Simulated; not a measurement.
Cost and result for the atomization energy of `F[SiH2]C(F)[SiH3]` (11 atoms, 10 bonds).

```json
{"atom": "F1", "x (Å)": "0.857", "y (Å)": "-0.858", "z (Å)": "2.070"}
{"atom": "Si2", "x (Å)": "-0.489", "y (Å)": "-0.958", "z (Å)": "1.207"}
{"atom": "C3", "x (Å)": "-0.532", "y (Å)": "0.522", "z (Å)": "0.041"}
{"atom": "F4", "x (Å)": "-1.768", "y (Å)": "0.447", "z (Å)": "-0.635"}
{"atom": "Si5", "x (Å)": "0.870", "y (Å)": "0.620", "z (Å)": "-1.233"}
{"atom": "H6", "x (Å)": "-1.646", "y (Å)": "-0.926", "z (Å)": "2.131"}
{"atom": "H7", "x (Å)": "-0.460", "y (Å)": "-2.224", "z (Å)": "0.437"}
{"atom": "H8", "x (Å)": "-0.533", "y (Å)": "1.447", "z (Å)": "0.632"}
{"atom": "H9", "x (Å)": "0.897", "y (Å)": "-0.628", "z (Å)": "-2.037"}
{"atom": "H10", "x (Å)": "0.656", "y (Å)": "1.788", "z (Å)": "-2.123"}
{"atom": "H11", "x (Å)": "2.148", "y (Å)": "0.769", "z (Å)": "-0.489"}
```

Total charge 0; spin multiplicity 1. The structure was optimised at the PBE0-D4/def2-TZVP level. It is one conformer, not always the lowest. Program: an electronic-structure code. All runs use 4 threads of an Arm Neoverse V1 on a shared host. Times are those of one run each, without the atoms' runs, and a repeat can differ threefold. Electronic energies, without spin–orbit coupling; frozen cores. CCSD(T)/CBS adds CCSD(T) − MP2 in def2-TZVPP to the MP2 limit, and its time is that of the two runs behind it. T1 = 0.012. B3LYP takes the VWN-RPA correlation (the form of Gaussian; ORCA's B3LYP/G).

CCSD(T)/CBS is a level of theory with its own doubt, some kJ/mol a heavy atom from the limit and from the frozen cores, so smaller differences don't rank the functionals.

```csv
level,functions,wall time
PBE-D4/def2-TZVPP (with forces),261,2.7 s
PBE0-D4/def2-TZVPP,261,3.3 s
r2SCAN-D4/def2-TZVPP (with forces),261,5.5 s
B3LYP-D4/def2-TZVPP (with forces),261,5.5 s
B2PLYP/def2-TZVPP,261,6 s
ωB97X-V/def2-TZVPP,261,8.5 s
ωB97M-V/def2-TZVPP (with forces),261,14 s
MP2/def2-QZVPP,491,34 s
CCSD(T)/def2-TZVPP,261,3.3 min
CCSD(T)/CBS(def2),–,3.9 min
```

Problem. What atomization energy does each give, and how far from CCSD(T)/CBS? (An estimate is asked.)

Solution. The program gave:
```
                             level  atomization (kJ/mol)  difference from CCSD(T)/CBS  per bond
   PBE-D4/def2-TZVPP (with forces)                3746.2                          3.0       0.3
                PBE0-D4/def2-TZVPP                3693.5                        -49.7      -5.0
r2SCAN-D4/def2-TZVPP (with forces)                3733.2                        -10.0      -1.0
 B3LYP-D4/def2-TZVPP (with forces)                3723.8                        -19.4      -1.9
                 B2PLYP/def2-TZVPP                3685.9                        -57.3      -5.7
                ωB97X-V/def2-TZVPP                3758.3                         15.1       1.5
  ωB97M-V/def2-TZVPP (with forces)                3741.9                         -1.3      -0.1
                    MP2/def2-QZVPP                3748.1                          4.9       0.5
                CCSD(T)/def2-TZVPP                3641.0                       -102.2     -10.2
                 CCSD(T)/CBS(def2)                3743.2                          0.0       0.0
```

From PBE to PBE0 (25 % exact exchange), in def2-TZVPP and without D4, the atomization energy moves by −49.2 kJ/mol: exact exchange takes away binding that semilocal exchange gives to molecules. The D4 term adds +36.8 kJ/mol with B3LYP and +19.3 kJ/mol with PBE0; it sums over pairs of atoms, weighted by their polarisabilities, and B3LYP, whose exchange is more repulsive, gets the larger term. In def2-TZVPP, CCSD(T) changes the Hartree–Fock value by +852.6 kJ/mol (the triples alone add +44.2 kJ/mol) and MP2 changes it by +898.0 kJ/mol; breaking electron pairs costs correlation energy, which Hartree–Fock lacks.
